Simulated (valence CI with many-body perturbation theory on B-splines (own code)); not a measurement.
# Bk82+: what the settings do

Calculated by relativistic CI+MBPT: five valence electrons over a frozen Dirac-Fock core [Ne], a basis of 6 s, 6 p, 5 d, 3 f, 1 g functions for each j, with the one-electron correlation potential Σ1, the two-electron term Σ2, the three-electron term Σ3, Breit, model QED; selected CI, second order for the rest, scaled by the run's own slope (own B-spline code, finite nucleus).

The last digits are not significant, and no measured levels were compared; by estimate large intervals hold to a few tenths of a per cent, small ones and those within an open d or f shell to about a per cent. Among the levels kept, up to 810 cm⁻¹ of a level comes from second order outside the variational space, and about a tenth of that is noise between levels of different J, which matters for small intervals.

The reference run has the lowest level (3s^2 3p1/2^2 3p3/2) J=3/2 and an ionisation energy of 11547.6 eV. Its largest variational space holds 10000 state functions.

Levels are named by their leading jj configuration (3d3/2^4 stands for four electrons in 3d with j = 3/2), which in mixed levels can hold well under half, so a name can repeat and another be missing. Letters in brackets count levels of one name in rising energy.

Changed runs:
A. scale of Σ1 1 → 1.1; cutoff of virtual states (hartree) 18818 → 420000
B. size limit of the variational space 10000 → 6000; core polarisation of operators on → off
C. correlating orbitals by l 3 3 3 2 1 → 5 1 3 4 2
D. Davidson iteration limit 60 → 1 (bad on purpose)

Excitation energies of the reference run in cm⁻¹, and shifts in cm⁻¹:

```
                             Level  Reference     A        B       C      D
        (3s^2 3p1/2^2 3d3/2) J=3/2    2635470  -230     -4.5    -703   -192
        (3s^2 3p1/2^2 3d5/2) J=5/2    5079370   +23     -7.0    -755    +44
        (3s^2 3p1/2 3p3/2^2) J=3/2   10813700  +469     -1.9    -244  +1494
        (3s^2 3p1/2 3p3/2^2) J=5/2   10935300  +469     -5.0    -297  +2093
        (3s^2 3p1/2 3p3/2^2) J=1/2   11116200  +470     +2.6    -307   -152
        (3s 3p1/2^2 3p3/2^2) J=5/2   13040200  +200     -7.8    +164  +1932
(3s^2 3p1/2 3p3/2 3d3/2) J=3/2 [a]   13292800  +221      -10    -384  +1338
        (3s 3p1/2^2 3p3/2^2) J=1/2   13374900  +211     -0.2    -164   -558
(3s^2 3p1/2 3p3/2 3d3/2) J=5/2 [a]   13402100  +239     -7.2    -856  +1559
(3s^2 3p1/2 3p3/2 3d3/2) J=1/2 [a]   13455600  +236     -0.8    -761   -663
(3s^2 3p1/2 3p3/2 3d3/2) J=3/2 [b]   13476000  +231      -10    -669  +1471
    (3s^2 3p1/2 3p3/2 3d3/2) J=7/2   13532300  +240     -5.6    -926  +1443
            Ionisation energy (eV)    11547.6  +0.1  +0.0003  -0.026  -0.38
```

Run D: The Davidson iterations stopped at their limit.

Time and hardware: 5 timed runs behind this (1 unconverged or failed) lasted 12 to 15 s of wall time each (median 15 s), on one thread of Arm Neoverse V2. The hosts were shared with other jobs, which can slow a run.
